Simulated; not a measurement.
Question: These are the eigenvalues of the occupied orbitals of an atom or ion with whole-number occupations (Ry). Calculated with a radial shooting solver on a logarithmic mesh with Libxc functionals: non-relativistic Kohn-Sham, LB94 model potential, spin-polarised, spherical densities, point nucleus.

1s up: -6964.500
1s down: -6964.464
2s up: -1246.318
2s down: -1246.301
2p up: -1206.969
2p down: -1206.956
3s up: -351.2440
3s down: -351.2285
3p up: -331.9927
3p down: -331.9788
3d up: -295.9758
3d down: -295.9634
4s down: -125.9822
4s up: -125.9775
4p down: -117.1623
4p up: -117.1542
4d down: -100.7545
4d up: -100.7418
4f down: -78.15745
4f up: -78.14301
5s up: -63.14468

Which element is it, and in what charge state? The configuration may be excited. Open shells, if any, are filled with parallel spins first.

Answer: Z = 89, actinium, charge +28: Ac28+ in [Kr] 4d10 4f14 5s1. The list shows which subshells hold electrons but not how many an open one holds; the 1s level, -3482.3 hartree, gives Z - s = 83.5 by -(Z - s)^2/2, which with screening narrows Z to a few neighbours, and the depths of the outer levels then fix element, charge and occupations together.

Timing: the calculation behind this took 0.2 s of wall time on one thread (processor not recorded).
